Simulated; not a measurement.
A nudged elastic band was laid between two geometries of Cl2FH3Si2 + H2 (10 atoms, charge 0, multiplicity 1).

These are results of RKS B3LYP-D4/def2-SVP, not measurements.

* movable images: 5
* climbing image: yes
* spring: 5.0 eV/Å²
* optimiser: quadratic models (default)
* start path: through a guess of the saddle point
* force threshold: 0.05 eV/Å
* iteration limit: 60
* end points: relaxed

Image 0:

```xyz
10
Properties=species:S:1:pos:R:3
Si -0.320 -0.335 0.098
Si -0.286 -0.315 2.435
H -1.666 -0.568 2.936
H 0.642 -1.376 2.916
H 0.186 1.025 2.876
Cl 1.577 -0.084 -0.686
Cl -1.561 1.137 -0.643
F -0.873 -1.754 -0.460
H 2.138 2.380 0.935
H 2.153 2.942 1.449
```

Image 6:

```xyz
10
Properties=species:S:1:pos:R:3
Si 0.662 0.316 -0.747
Si -0.182 0.295 3.201
H -1.437 -0.427 2.854
H 0.978 -0.638 3.167
H -0.303 0.875 4.570
Cl 1.009 -0.574 -2.560
Cl -0.817 1.721 -0.926
F 0.140 -0.829 0.271
H 1.899 0.905 -0.208
H 0.041 1.407 2.232
```

Task: What changes between the two ends?

Result: Bonds broken: Si1–Si2, H9–H10. Bonds formed: Si1–H9, Si2–H10. Cl2FH3Si2 + H2 becomes Cl2FHSi + H4Si.

Task: Give the energies along the band, and the barrier.

Result: The forces met the threshold. The highest image is number 3 of 0 to 6, 64.3 kcal/mol above the first end and 71.4 kcal/mol above the last; the last end lies 7.0 kcal/mol below the first. Neighbouring images differ by up to 2.6 eV, so the band resolves the path poorly. A vibrational analysis at the climbing image gives one clearly imaginary mode, 1426i cm⁻¹: a first-order saddle point. The orbitals stay closed-shell, which can raise the energy where a bond breaks towards radicals; this wasn't checked here.

```
image  path coordinate (Å)  energy (kcal/mol)  Si1–Si2 (Å)  H9–H10 (Å)  Si1–H9 (Å)
    0                 0.00                0.0         2.34        0.76        3.76
    1                 1.24                0.3         2.34        0.76        3.32
    2                 2.47                8.7         2.36        0.76        2.57
    3                 3.71               64.3         2.61        1.14        1.67
    4                 5.22                3.6         3.49        1.79        1.47
    5                 6.74               -6.7         4.10        2.67        1.47
    6                 8.26               -7.0         4.04        3.11        1.47
```

Task: What is the geometry of the highest image?

Result: 
```xyz
10
Properties=species:S:1:pos:R:3
Si 0.239 0.362 0.046
Si 0.028 -0.004 2.622
H -1.441 -0.165 2.778
H 0.769 -1.279 2.802
H 0.535 1.022 3.584
Cl 1.989 -0.220 -0.879
Cl -1.253 1.415 -0.912
F -0.502 -1.107 0.120
H 0.970 1.817 0.392
H 0.655 1.212 1.302
```

Run time: 3.5 min on 4 threads of Arm Neoverse V1 (shared host), peak memory 0.28 GiB.
